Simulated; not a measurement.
Ideal-gas functions of FH2ISi, SMILES `F[SiH2]I` at 800 K and 1 bar, from a frequency run at PBE0-D4/def2-TZVP.

Molar mass 176.0 g/mol, point group Cs (symmetry number 1), electronic degeneracy 1, moments of inertia 26.677, 269.937, 290.503 u Å². Harmonic wavenumbers (cm⁻¹, unscaled): 189, 381, 570, 722, 867, 898, 952, 2262, 2280.

Use S(trans) = R[1.5 ln M + 2.5 ln T − 1.1517]; rotational temperatures θ = 24.2544 K / I; S(rot) = R[ln(√π/σ · √(T³/θAθBθC)) + 1.5]; for each mode x = 1.438777 ν̃/T, S = R[x/(eˣ − 1) − ln(1 − e⁻ˣ)] and H = RT x/(eˣ − 1); 1 cm⁻¹ = 0.0119627 kJ/mol; R = 8.31446 J/(mol·K).

By hand: the entropy, in J/(mol·K).

Translation 193.9. Rotation: θ = 0.9092, 0.0899, 0.0835 K, giving 121.3. Vibration, mode by mode: 17.33, 11.62, 8.46, 6.70, 5.42, 5.18, 4.79, 0.73, 0.71, in all 60.9. Electronic 0.0. Sum 376.1 J/(mol·K).

By hand: H − E and G − E in kJ/mol, counted from the electronic energy.

Zero-point energy ½ × 9121 × 0.0119627 = 54.6; thermal vibration 26.1; translation, rotation and pV give 4 RT = 26.6. H − E = 107.3 kJ/mol, and G − E = 107.3 − 800 × 376.1/1000 = -193.6 kJ/mol.

Vibration gives 16 % of the entropy.

Wall times of runs on this molecule (5 atoms): PBE0-D4/def2-TZVP relaxation, 9.5 s; PBE0-D4/def2-TZVP vibrational analysis, 22 s. They ran on 2 threads (processor not recorded). The program was a development build.
